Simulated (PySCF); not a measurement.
# Computed structure and properties of [Dy(CN)2]+

System: [Dy(CN)2]+ (singlet in the valence; each metal's 4f electrons, 9 of them, lie in its core potential, out of spins and levels); start: template (C2v). Method: PySCF 2.14.0, RKS PBE0, Dy lcecp-1-SVP with ECP55, C def2-SVP, N def2-SVP; non-relativistic Hamiltonian with scalar-relativistic core potentials where named; density fitting; no spin-orbit coupling.

Input of the relaxation:

```python
mol = gto.M(atom='''
Dy     0.00000     0.00000    -0.30196
C      2.22630    -0.00000     0.69444
N      3.29430    -0.00000     1.17234
C     -2.22630     0.00000     0.69444
N     -3.29430     0.00000     1.17234''',
    basis={'Dy': 'lcecp-1-SVP', 'C': 'def2-SVP', 'N': 'def2-SVP'},
    ecp={'Dy': 'lcecp-1-SVP'},
    charge=1, spin=0)
mf = dft.RKS(mol, xc='PBE0')
mf.grids.atom_grid = (50, 194)  # f atoms: unpruned, at least (60, 302)
mf = mf.density_fit()  # fitting sets: Dy AutoAux, C def2-universal-JKFIT, N def2-universal-JKFIT
mf.conv_tol = 1e-08; mf.max_cycle = 55
mf.kernel(dm0)  # dm0: converged density of the start geometry
# quasi-Newton relaxation in Cartesian coordinates to a largest gradient under 0.00045 Eh/bohr, steps kept in the point group
```

Run from Python with OMP_NUM_THREADS=2; the lines above give its settings. Where DIIS fails, smearing, a level shift and second-order steps follow.
It took 25 s on 2 threads of AMD EPYC 9R45 96-Core Processor (Zen 5), with other jobs on the host, from the converged density of the start.

Course of the relaxation:

```
step  energy above end (eV)  largest force component within the symmetry (eV/Å)
   0                 0.4818                                               1.540
   1                 0.2249                                               0.736
   2                 0.0786                                               0.633
   3                 0.0451                                               0.427
   4                 0.0107                                               0.334
   5                 0.0042                                               0.115
   6                 0.0035                                               0.035
   7                 0.0031                                               0.028
   8                 0.0018                                               0.067
   9                 0.0012                                               0.296
  10                 0.0003                                               0.025
  11                 0.0001                                               0.021
  12                 0.0000                                               0.042
  13                 0.0000                                               0.021
```

Relaxed geometry (C2v):

```xyz
5

Dy    0.0000    0.0000   -0.5770
C     1.8492    0.0000    0.7011
N     2.8503    0.0000    1.3032
C    -1.8492    0.0000    0.7011
N    -2.8503    0.0000    1.3032
```

| contact | Å |
| --- | --- |
| Dy1–C2 (CN) | 2.248 |
| Dy1–C4 (CN) | 2.248 |

On the finer grid (75, 302):

```yaml
HOMO: -14.20 eV
LUMO: -8.71 eV
Dipole_about_the_centre_of_mass: 8.04 D
Set_of_Mulliken_populations_of_Dy1_outside_the_core_potential: s 2.28, p 6.13, d 0.97, f 0.03
D3_BJ_dispersion_energy_not_in_the_energies: -0.103 eV
```

| atom | Mulliken (e) | Löwdin (e) | spin (e) |
| --- | --- | --- | --- |
| Dy1 | 1.58 | 1.30 | 0.00 |
| C2 | -0.32 | -0.25 | 0.00 |
| N3 | 0.03 | 0.10 | 0.00 |
| C4 | -0.32 | -0.25 | 0.00 |
| N5 | 0.03 | 0.10 | 0.00 |

The 4f levels lie in the core potential and are missing. Their spin isn't counted.

On the grid (50, 194), as all that follows. Harmonic modes: a minimum within the noise of the softest modes; lowest 47 cm⁻¹ (negative: unstable), highest 2276 cm⁻¹, zero-point energy 0.373 eV.

Taking off one CN (charge -1, singlet; the rest: singlet) in vacuum, both parts rigid, costs 13.75 eV; the small basis without counterpoise inflates it. Most of it is the attraction of opposite charges; other ways to part are cheaper, and one spin state was tried for the rest.

Rigid scan of CN along the line from its metal:

| distance to C2 (Å) | energy (eV) |
| --- | --- |
| 1.95 | 0.936 |
| 2.05 | 0.365 |
| 2.15 | 0.080 |
| 2.25 | 0.000 |
| 2.35 | 0.065 |
| 2.45 | 0.229 |
| 2.65 | 0.736 |
| 2.95 | 1.666 |
| 3.35 | 2.851 |
| 3.85 | 3.994 |

One start shape was tried, so this needn't be the lowest isomer.

An lcecp potential fixes the number of 4f electrons, so in runs with it no electron can move into or out of that shell.
